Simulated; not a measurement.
Dispersion coefficients C6 (hartree bohr^6) between ground-configuration atoms and ions, from the Casimir-Polder integral (3/pi) of alpha_A(iw) alpha_B(iw). Calculated with a radial shooting solver on a logarithmic mesh with Libxc functionals: scalar-relativistic Kohn-Sham, PBE, spin-polarised, spherical densities, finite nucleus; open shells are filled with parallel spins first (spin-orbit coupling, left out, can overturn this in heavy ions); Fermi nuclear charge, rms radius of each element as measured or else 0.836 A^(1/3) + 0.57 fm. Response by self-consistent Sternheimer equations with the Hartree and adiabatic LDA kernel, the relativistic mass of each level held fixed and spin-orbit coupling left out. For heavy and open-shell atoms this level of theory can miss by tens of per cent.

C6      Cd+     Cm   Xe2+     He    Rb+   Pa+
Cd+   131.0
Cm    483.9   2053
Xe2+  106.5  358.6  91.87
He    14.38  47.06  12.60  1.743
Rb+   83.27  275.3  72.61  10.01  57.56
Pa+   374.5   1526  285.1  37.67  219.8  1150

Static polarisabilities (bohr^3): Cd+ ([Kr] 4d10 5s1) 21.99, Cm ([Rn] 5f7 6d1 7s2) 135.4, Xe2+ ([Kr] 4d10 5s2 5p4) 12.78, He ([He]) 1.593, Rb+ ([Kr]) 9.471, Pa+ ([Rn] 5f2 7s2) 85.81. The combination rule 2 Ca Cb / ((alpha_b/alpha_a) Ca + (alpha_a/alpha_b) Cb) gives 12.59 for He-Xe2+, against 12.60 from the integral.

Time and hardware: 6 timed runs behind this took 0.15 to 3.7 s of wall time each (median 2 s), on one thread (processor not recorded).
